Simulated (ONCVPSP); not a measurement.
**titanium (Ti) ONCV: all-electron and pseudo phase curves**

* Element: titanium (Ti)
* Generator: ONCVPSP 4.0.1
* Type: optimised norm-conserving Vanderbilt (ONCV)
* Functional: PBE
* Relativity: scalar-relativistic
* Frozen core: [Ar]
* Valence charge: 4
* Reference configuration: 3d2 4s1.75 4p0.25
* Partial waves: 4s: rc 2.60 bohr, ncon 5, nbas 9, qcut 2.5 1/bohr, 2 projectors, debl 3.7 Ha; 4p: rc 3.20 bohr, ncon 4, nbas 7, qcut 2.8 1/bohr, 2 projectors, debl 1.8 Ha; 3d: rc 2.60 bohr, ncon 3, nbas 8, qcut 5.7 1/bohr, 2 projectors, debl 3.2 Ha; f scattering state at 0.33 Ha: rc 3.00 bohr, ncon 3, nbas 6, qcut 4.1 1/bohr, 2 projectors, debl 2 Ha
* Local potential: polynomial inside 2.55 bohr (lpopt 5, dvloc0 0 Ha)
* Core correction: Teter function fitted to the true core (icmod 2), fcfact 0.5

The phase is arctan(r·R′/R) of the radial function R(r), unwrapped; energies in Ha, scanned from -2 to 5 Ha. A pole is an energy at which the radial function vanishes at the test radius. The pseudo phase is shifted by a multiple of π to meet the all-electron one at the reference energy, and phase errors are pseudo minus all-electron; the curves can meet again beyond the range given. Levels narrower than the energy grid can be missing from the lists of poles.

```tsv
channel	radius (bohr)	reference energy (Ha)	poles, all-electron	poles, pseudo	unbroken range about the reference energy with phases within 0.05 rad	phase error 1 Ha above the reference energy (rad)
s	2.65	-0.17	1.10	1.03	below 2.0	-0.011
p	3.24	-0.06	-1.43, 0.75, 3.37	0.74, 2.86, 4.49	-1.4 to 2.8	-0.004
d	2.65	-0.17	-0.04, 2.23	-0.03, 2.30	below 0.2	+0.571
f	3.04	0.33	1.64, 4.07	1.64, 4.25	below 4.7	+0.001
```

Note: no bound ghost flagged; GHOST(+) flagged for s at 96.1 eV.

Phases in the d channel:

| E (Ha) | all-electron | pseudo |
| --- | --- | --- |
| -1.98 | 1.337 | 1.338 |
| -1.80 | 1.323 | 1.324 |
| -1.62 | 1.306 | 1.308 |
| -1.44 | 1.285 | 1.288 |
| -1.26 | 1.258 | 1.262 |
| -1.08 | 1.222 | 1.228 |
| -0.90 | 1.171 | 1.179 |
| -0.72 | 1.088 | 1.101 |
| -0.54 | 0.920 | 0.942 |
| -0.36 | 0.368 | 0.409 |
| -0.18 | -1.117 | -1.117 |
| 0.00 | -1.634 | -1.619 |
| 0.18 | -1.862 | -1.818 |
| 0.36 | -2.094 | -1.991 |
| 0.54 | -2.482 | -2.229 |
| 0.72 | -3.206 | -2.670 |
| 0.90 | -3.892 | -3.397 |
| 1.08 | -4.232 | -3.976 |
| 1.26 | -4.403 | -4.267 |
| 1.44 | -4.504 | -4.423 |
| 1.62 | -4.572 | -4.520 |
| 1.80 | -4.623 | -4.587 |
| 1.98 | -4.664 | -4.639 |
| 2.16 | -4.700 | -4.682 |
| 2.34 | -4.733 | -4.721 |
| 2.52 | -4.766 | -4.759 |
| 2.70 | -4.802 | -4.798 |
| 2.88 | -4.845 | -4.843 |
| 3.06 | -4.900 | -4.899 |
| 3.24 | -4.981 | -4.977 |
| 3.42 | -5.125 | -5.098 |
| 3.60 | -5.448 | -5.320 |
| 3.78 | -6.286 | -5.798 |
| 3.96 | -7.114 | -6.593 |
| 4.14 | -7.431 | -7.131 |
| 4.32 | -7.570 | -7.378 |
| 4.50 | -7.647 | -7.505 |
| 4.68 | -7.697 | -7.582 |
| 4.86 | -7.732 | -7.634 |

The ONCVPSP run behind this needed 5.5 s of wall time on one thread (processor not recorded).
